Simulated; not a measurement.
System: CH$_{3}$Si, charge 0, doublet. CH3Si (SMILES C=[SiH], doublet).
B3LYP-D3(BJ)/def2-TZVP minimum from the program:
```
C
H 1 1.0812
H 1 1.0862 2 115.98
Si 1 1.7070 2 123.86 3 180.00
H 4 1.4946 1 121.17 2 -180.00
```
Charge 0, spin multiplicity 2.

Quantity: atomisation energy (electronic, to ground-state atoms), in kJ/mol. Radicals and triplets start from unrestricted determinants; spin-orbit coupling is neglected. CBS(X,Y): correlation extrapolated as X^-3, Hartree-Fock from the larger set. A bracket is a step between two methods taken in the basis named. The functionals are non-relativistic, so their differences from the coupled-cluster value hold any scalar relativity. Double hybrids freeze cores in their MP2 part. '+ core + X2C': CCSD(T) terms for core correlation (cc-pwCVTZ, 1s frozen past Ne) and scalar relativity (cc-pVTZ-DK). Where a partner has so few electrons that a lower coupled-cluster level is exact, that level stands in. The UHF reference of CH3Si (C=[SiH], doublet) is spin-contaminated (<S^2> up to 0.44 over the pure value in the sets run).

CCSD(T)/CBS(cc-pV(T+d)Z,cc-pV(Q+d)Z) + [CCSDT(Q) - CCSD(T)]/cc-pV(T+d)Z + core + X2C gives 1533.7 kJ/mol.

What does PBE/def2-TZVPD give here, and how do the other levels compare?

PBE gives 1551.4 kJ/mol, 17.7 kJ/mol above it. Differences of the others: r2SCAN/def2-TZVPD 10.5; PBE0/def2-TZVPD -8.4; wB97M-V/def2-TZVPD -9.5; B2PLYP/def2-TZVPD -25.9; CCSD(T)/CBS(cc-pV(T+d)Z,cc-pV(Q+d)Z) + core + X2C -5.4 kJ/mol.
